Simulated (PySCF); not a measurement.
Compound: TiCp*H3, C10H18Ti (singlet state).
Geometry (PBE0-D3(BJ)/def2-SVP, Å), atoms numbered from 1 in this order:
```xyz
29
C10H18Ti angstrom
Ti     0.0216   -0.0420   -1.6809
C     -1.5547   -2.2022    0.4707
C     -0.7026   -0.9863    0.3116
C      0.7220   -0.9556    0.3200
C      1.6018   -2.1608    0.3195
C      1.1412    0.4044    0.2943
C      2.5445    0.9088    0.3586
C     -0.0279    1.2228    0.2617
C     -0.0409    2.7150    0.3076
C     -1.1613    0.3617    0.2646
C     -2.5925    0.7762    0.1859
H     -1.7020   -2.4256    1.5415
H     -1.0958   -3.0845    0.0050
H     -2.5453   -2.0646    0.0175
H      2.6358   -1.9045    0.0554
H      1.2497   -2.9142   -0.4022
H      1.6130   -2.6399    1.3128
H      2.6719    1.8263   -0.2329
H      2.8222    1.1460    1.3998
H      3.2591    0.1684   -0.0239
H      0.7860    3.1466   -0.2731
H      0.0628    3.0688    1.3477
H     -0.9751    3.1239   -0.0985
H     -2.6930    1.8162   -0.1509
H     -3.0828    0.6901    1.1701
H     -3.1549    0.1411   -0.5155
H      1.6494   -0.2790   -2.1690
H     -0.5910    1.4573   -2.2452
H     -0.9806   -1.3565   -2.1218
```

NICS is the negative of the GIAO shielding at a point without a nucleus: at the ring centre (0) and 1 Å above and below it (1); zz is the component along the ring normal. Level: GIAO B3LYP/pcSseg-1 (pcSseg-2 on Ti) (PySCF, non-relativistic, gas phase) on the PBE0-D3(BJ)/def2-SVP geometry, one conformer.

Ring bond lengths (Å): C3–C4 1.425, C4–C6 1.423, C6–C8 1.428, C8–C10 1.423, C10–C3 1.425.

Problem. Give the NICS values of each ring in ppm.

Solution. 
| ring | type | NICS(0) | NICS(1), two faces | NICS(1)zz, two faces | rms pucker (Å) | centre to ring atoms, mean (Å) |
| --- | --- | --- | --- | --- | --- | --- |
| C3–C4–C6–C8–C10 | 5-membered carbocycle | -18.9 | -10.2 / -12.6 | 144.7 / -16.1 | 0.00 | 1.21 |

Problem. What do they say, and how far can they be read as aromaticity?

Solution. 
- C3–C4–C6–C8–C10: mean NICS(1)zz 64.3 ppm, deshielded. C3, C4, C6, C8, C10 have four or more neighbours, so the value isn't read as a sign of a π ring current. The two faces differ by 160.8 ppm, so no symmetry operation interchanges them. NICS(0) lies 7 ppm below the mean NICS(1).

Problem. How do the values depend on the level or the medium?

Solution. 
| level | NICS(0), C3–C4–C6–C8–C10 | mean NICS(1)zz, C3–C4–C6–C8–C10 |
| --- | --- | --- |
| B3LYP/pcSseg-1 (pcSseg-2 on Ti), gas | -18.9 | 64.3 |
| PBE/pcSseg-1 (pcSseg-2 on Ti), gas | -17.5 | 64.1 |
| PBE0/pcSseg-1 (pcSseg-2 on Ti), gas | -19.0 | 64.4 |

The geometry is the same throughout.

Hardware: an Intel Xeon Platinum 8488C with 2 threads, no GPU, on a shared host. Cost: 66 s wall, 2.5 min CPU, 3.0 GiB resident at most. This is the whole shielding run at B3LYP/pcSseg-1 (pcSseg-2 on Ti), SCF included.
